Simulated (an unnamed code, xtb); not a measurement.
One start relaxed at several levels (xtb for GFN2-xTB, else the unnamed code in def2-TZVP with def2 ECPs; the unnamed code runs restricted): In2Cl4, start arrangement: direct bond, ends staggered.

```xyz
6

In    -0.4388    -0.9302    -0.9791
In     0.4388     0.9302     0.9791
Cl    -0.9273    -0.1748    -3.2472
Cl    -0.7043    -3.2839    -0.3934
Cl    -1.1908     2.0934     2.3737
Cl     2.8224     1.3653     1.2668
```
Charge 0, spin multiplicity 1.

Bonds are judged by distance (1.2 times the sum of covalent radii, 1.32 for bridging hydrogen, 1.5 where pieces are held stiffly; atoms across a flat four-ring of two O, N, S or halogen bridges, and doubly bridged s-block atoms, are not joined).

| level | first stationary point | lowering from it (kcal/mol) | final structure | point group | Cl–In bonds (Å) | In–In bonds (Å) | lowest mode (cm⁻¹) | rough cost (core-s, shared machine) |
|---|---|---|---|---|---|---|---|---|
| GFN2-xTB | very flat minimum (lowest mode 9 cm⁻¹; its symmetry is not resolved) | 0.0 | network as at the start; three-dimensional, 5 bonds (4 Cl with 1 neighbour, 2 In with 3 neighbours) [Cl][In]([Cl])[In]([Cl])[Cl] | D2d | 2.323 | 2.899 | 9 | - |
| B3LYP (VWN5)-D3(BJ) | very flat minimum (lowest mode 14 cm⁻¹; its symmetry is not resolved) | 0.0 | network as at the start; three-dimensional, 5 bonds (4 Cl with 1 neighbour, 2 In with 3 neighbours) [Cl][In]([Cl])[In]([Cl])[Cl] | D2d | [?] | [?] | 14 | 500 |

Question: Estimate the withheld B3LYP (VWN5)-D3(BJ) entries.

Answer: 
- B3LYP (VWN5)-D3(BJ), Cl–In bonds (Å): 2.340
- B3LYP (VWN5)-D3(BJ), In–In bonds (Å): 2.764

Spin–orbit coupling is left out, which matters for heavy atoms.
GFN2-xTB: Another start of this set ends 11.2 kcal/mol lower at this level (three-dimensional, 5 bonds (4 Cl with 1 neighbour, 1 In with 2 neighbours, 1 In with 4 neighbours); C1).
